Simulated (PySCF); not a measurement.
C₂H₆N₂Si, SMILES N[SiH](N)C#C. Atoms are numbered in the order given.

```xyz
11

C      2.6001    -0.3041     0.0881
C      1.3857    -0.1313     0.1797
Si    -0.4520     0.0654     0.3438
N     -1.4348    -1.2366    -0.2477
N     -0.8111     1.4618    -0.6209
H      3.6685    -0.4563     0.0063
H     -0.7448     0.1007     1.8221
H     -1.3333    -1.5243    -1.2248
H     -1.5844    -2.0478     0.3570
H     -0.1118     2.2046    -0.6873
H     -1.7602     1.8430    -0.6127
```

Geometry optimised at PBE-D3(BJ)/def2-SVP. This is a generated structure with no PubChem entry under its InChIKey; it may be hypothetical. Other conformers were not sampled.

The numbers are results of ωB97X/def2-TZVP (PySCF), not measurements.

ESP charges are fitted to the potential on shells at 1.4 to 2.0 van der Waals radii. Atomic charges (e):

```json
[
 {"atom": "C1", "Mulliken": "-0.21", "IAO": "-0.19", "ESP fit": "-0.33", "Löwdin": "-0.11", "meta-Löwdin": "-0.17"},
 {"atom": "C2", "Mulliken": "-0.23", "IAO": "-0.37", "ESP fit": "-0.22", "Löwdin": "-0.20", "meta-Löwdin": "-0.33"},
 {"atom": "Si3", "Mulliken": "0.59", "IAO": "1.20", "ESP fit": "0.81", "Löwdin": "0.08", "meta-Löwdin": "1.00"},
 {"atom": "N4", "Mulliken": "-0.64", "IAO": "-0.86", "ESP fit": "-0.96", "Löwdin": "-0.26", "meta-Löwdin": "-0.74"},
 {"atom": "N5", "Mulliken": "-0.63", "IAO": "-0.86", "ESP fit": "-0.91", "Löwdin": "-0.26", "meta-Löwdin": "-0.74"},
 {"atom": "H6", "Mulliken": "0.21", "IAO": "0.20", "ESP fit": "0.30", "Löwdin": "0.13", "meta-Löwdin": "0.17"},
 {"atom": "H7", "Mulliken": "-0.06", "IAO": "-0.18", "ESP fit": "-0.14", "Löwdin": "-0.04", "meta-Löwdin": "-0.15"},
 {"atom": "H8", "Mulliken": "0.24", "IAO": "0.27", "ESP fit": "0.38", "Löwdin": "0.16", "meta-Löwdin": "0.23"},
 {"atom": "H9", "Mulliken": "0.24", "IAO": "0.27", "ESP fit": "0.36", "Löwdin": "0.16", "meta-Löwdin": "0.23"},
 {"atom": "H10", "Mulliken": "0.24", "IAO": "0.27", "ESP fit": "0.35", "Löwdin": "0.16", "meta-Löwdin": "0.24"},
 {"atom": "H11", "Mulliken": "0.24", "IAO": "0.27", "ESP fit": "0.36", "Löwdin": "0.16", "meta-Löwdin": "0.24"}
]
```

### Question
Give the Mayer and Wiberg (Löwdin basis) orders of the bonds. (An estimate is asked for; the answer gives what the named calculation found.)

### Answer

```tsv
bond	Mayer	Wiberg
C1–C2	2.89	3.03
C2–Si3	0.81	1.09
Si3–N4	1.16	1.51
Si3–N5	1.17	1.50
C1–H6	0.94	0.92
Si3–H7	0.97	0.89
N4–H8	0.92	0.95
N4–H9	0.92	0.95
N5–H10	0.92	0.95
N5–H11	0.92	0.95
```
